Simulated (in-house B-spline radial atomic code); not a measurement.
**RPA and G0W0 on Hartree-Fock: At-**

Configuration [Xe] 4f14 5d10 6s2 6p6, mean-field start Hartree-Fock. Computed with an all-electron radial atomic-structure program (B-spline basis): all electrons, scalar-relativistic (spin-free one-electron X2C), finite nucleus, each spin shell either full or empty, empty states to l = 9 with an (l + 1/2)⁻⁴ tail; G0W0 by contour deformation at full frequency.

The anion's configuration is assumed.

Without the two-electron picture change, the correlation of inner shells comes somewhat too large for so heavy an element.

Spin-orbit coupling, left out, splits p levels strongly here.

Command:
```bash
python run_gw.py task.json out
```
Settings (radii: box in bohr, nucleus in fm):
```
Z                        85
electrons                86
configuration            [Xe] 4f14 5d10 6s2 6p6
hamiltonian              x2c
method                   hf
lmax                     9
rms_radius               5.53912
spin_polarised           False
box_radius               60
intervals                73
```

Time taken, with all properties: 12 s on 1 thread of Arm Neoverse N1 (shared host).

Energies (hartree):

| term | value |
| --- | --- |
| mean-field total | -22867.48414 |
| Hartree-Fock functional on these orbitals | -22867.48415 |
| direct second order | -7.9796 |
| second-order exchange | 1.9846 |
| SOSEX correction | 1.8891 |

Question: What is the RPA correlation energy, and what remains with SOSEX?

Answer: RPA gives -7.1469 hartree (-2.26 eV per electron); RPA + SOSEX gives -5.2578, and the second-order doubles (MP2) -5.995 hartree. RPA lacks exchange-type terms and so overcorrelates at short range.

Quasi-particle levels (eV):

```
level  occupied  mean field  Σx - vxc  Σc  QP weight  G0W0
   6p       yes      -3.171      0.00   ?          ?     ?
```

G0W0 = mean field + (Σx - vxc) + Σc, with Σc (partial-wave tail included) taken at the quasi-particle energy. Only the outer levels were computed. Levels of low weight are left out.

Question: Where does G0W0 put 6p?

Answer: At -3.602 eV, with Σc = -0.43 eV and a quasi-particle weight of 0.918.
